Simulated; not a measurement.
Values are calculated unless marked as measured or tabulated.
Fr7+, configuration [Hg] (the NIST ground configuration).

Code: a radial shooting solver on a logarithmic mesh with Libxc functionals. Model: scalar-relativistic Kohn-Sham, LB94 model potential, spin-polarised, spherical densities, finite nucleus; Fermi nuclear charge, rms radius 5.6951 fm.

Energy parts (eV):
part                   energy
kinetic             760577.09
electron-nucleus  -1651728.62
Hartree             243168.57
(The LB94 potential has no energy functional, so no total or exchange-correlation energy is given.)

Orbitals (lengths in bohr, moments of r in powers of bohr; r(max) is where P^2 peaks):
orbital  occ.  eigenvalue (eV)    r(max)      <r^2>      <r>
1s          2        -101719.0  0.008947  0.0003048  0.01478
2s          2        -18705.73   0.05248   0.004585  0.06212
2p          6        -15839.63   0.04421   0.003990  0.05708
3s          2        -4691.770    0.1482    0.02939   0.1603
3p          6        -3883.665    0.1496    0.03089   0.1632
3d         10        -3118.818    0.1220    0.02563   0.1481
4s          2        -1205.364    0.3317     0.1385   0.3504
4p          6        -941.8108    0.3522     0.1597   0.3752
4d         10        -654.7908    0.3566     0.1760   0.3911
4f         14        -342.9818    0.3139     0.1843   0.3953
5s          2        -314.6532    0.6998     0.6213   0.7451
5p          6        -235.5050    0.7791     0.7964   0.8420
5d         10        -148.4758    0.9031      1.164    1.013
6s          2        -113.0835     1.497      2.779    1.583

The highest occupied level is 6s at -113.08 eV. The electron density at the nucleus is 4.464e+06 e/bohr^3 (large components only).

Time and hardware: the calculation behind this took 0.42 s of wall time on one thread (processor not recorded).
